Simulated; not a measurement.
Reactions of CH$_{5}$ClGeO (`[OH][GeH2][CH2]Cl`).

Calculated with an electronic-structure code (gas phase, PBE0-D4/def2-TZVP geometries, no zero-point term in ΔE). CCSD(T)/CBS adds triple-zeta CCSD(T) − MP2 to the extrapolated MP2 energy (def2 sets, frozen cores). This one scheme is used for every species. DFT in def2-TZVPP. B3LYP here is the variant with VWN-RPA as its local correlation; programs differ in this. For Ge, Se outer-core shells are correlated without core-valence functions, which leaves a few kJ/mol of doubt a bond. Scalar relativity is left out up to krypton. Each species was taken in one conformer, which may not be the lowest.

```csv
reaction,CCSD(T)/CBS(def2) (kJ/mol)
`[OH][GeH2][CH2]Cl` + `O[SiH3]` → `O[SiH2][GeH2][OH]` + `CCl`,-14
`[OH][GeH2][CH2]Cl` + CH₄ → `[CH3][GeH2][CH2]Cl` + H₂O,39
`[OH][GeH2][CH2]Cl` + `SS` → `[OH][GeH2][S]S` + `CCl`,-69
`[OH][GeH2][CH2]Cl` + CH₃NH₂ → `C[NH][GeH2][OH]` + `CCl`,?
`[OH][GeH2][CH2]Cl` → `CCl` + `[OH][GeH]`,?
`[OH][GeH2][CH2]Cl` + H–F → `[F][GeH2][CH2]Cl` + H₂O,?
`[OH][GeH2][CH2]Cl` + `C=COC` → `C=COCCCl` + `[OH][GeH3]`,17
`[OH][GeH2][CH2]Cl` + `C[SiH](O)O` → `C[SiH](O)[O][GeH2][OH]` + `CCl`,-75
`[OH][GeH2][CH2]Cl` + `C[SeH]` → `C[Se][GeH2][OH]` + `CCl`,-81
```

Problem. Fill in the missing values. (Estimate.)

Solution. Computed: `[OH][GeH2][CH2]Cl` + CH₃NH₂ → `C[NH][GeH2][OH]` + `CCl`: -31.4 kJ/mol; `[OH][GeH2][CH2]Cl` → `CCl` + `[OH][GeH]`: +88.5 kJ/mol; `[OH][GeH2][CH2]Cl` + H–F → `[F][GeH2][CH2]Cl` + H₂O: -25.8 kJ/mol.

Largest T1 diagnostic: 0.016, for `[OH][GeH]`.

Wall times of runs on species here (2 to 14 atoms): PBE0-D4/def2-TZVPP single point (21 runs), 0.15 to 10 s each on 2 to 4 threads, plus one NVIDIA H100 GPU for 2 of the runs; PBE0-D4/def2-TZVP vibrational analysis (15 runs), 0.8 s to 2.3 min each on 2 to 4 threads. They ran on various AMD EPYC, Arm Neoverse and Intel Xeon processors (where recorded). Some hosts and some GPUs were shared, so the times are rough. The program was a development build.
